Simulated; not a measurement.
Reactions of `B[SiH](C)CF`.

Gas-phase electronic energies from the program, PBE0-D4/def2-TZVP geometries. CCSD(T)/CBS is the MP2 limit (def2-TZVPP, def2-QZVPP) plus CCSD(T) − MP2 in def2-TZVPP, frozen cores. This one scheme is used for every species. DFT in def2-TZVPP. def2 core potentials past Kr. For Ge, I outer-core shells are correlated without core-valence functions, which leaves a few kJ/mol of doubt a bond. Scalar relativity is left out up to krypton. One conformer a species, not always the lowest. Close contacts that the SMILES don't draw, and that count in the energies: I···B 2.62 Å in `B[SiH](F)I`.

```csv
reaction,PBE0-D4 (eV),CCSD(T)/CBS(def2) (eV)
`B[SiH](C)CF` + `C[Si]C` → `B[SiH2]CF` + `CC[Si]C`,0.58,0.58
`B[SiH](C)CF` + `[CH3][GeH]([OH])[F]` → `[BH2][GeH]([CH3])[F]` + `C[SiH](O)CF`,-0.58,-0.63
`B[SiH](C)CF` + `OCO[SiH2]F` → `B[SiH](C)CO` + `FCO[SiH2]F`,0.04,0.05
`B[SiH](C)CF` → `CB(C)[SiH2]F`,-2.69,-2.74
`B[SiH](C)CF` + `C#CN` → `BC#CN` + `C[SiH2]CF`,-1.27,-1.13
`B[SiH](C)CF` + `O[SiH](F)I` → `C[SiH](O)CF` + `B[SiH](F)I`,-0.06,0.02
`B[SiH](C)CF` + `CC=N` → `BN=CC` + `C[SiH2]CF`,-1.58,-1.49
`B[SiH](C)CF` + `C[CH2][GeH2][Cl]` → `B[SiH](C)CC` + `F[CH2][GeH2][Cl]`,0.12,0.15
`B[SiH](C)CF` + `C=CC(=O)O` → `C=CC(=O)OC` + `B[SiH2]CF`,0.88,0.87
`B[SiH](C)CF` + `BNCOC` → `B[SiH](B)CF` + `CNCOC`,2.36,2.42
```

Largest T1 diagnostic: 0.015, for `BC#CN`.

Wall times of runs on species here (6 to 16 atoms): PBE0-D4/def2-TZVPP single point (26 runs), 0.6 to 3.8 s each on 2 to 4 threads; CCSD(T)/def2-QZVPP single point, 2.9 min on 2 threads. They ran on various AMD EPYC, Arm Neoverse and Intel Xeon processors (where recorded). Some hosts were shared, so the times are rough. The program was a development build.
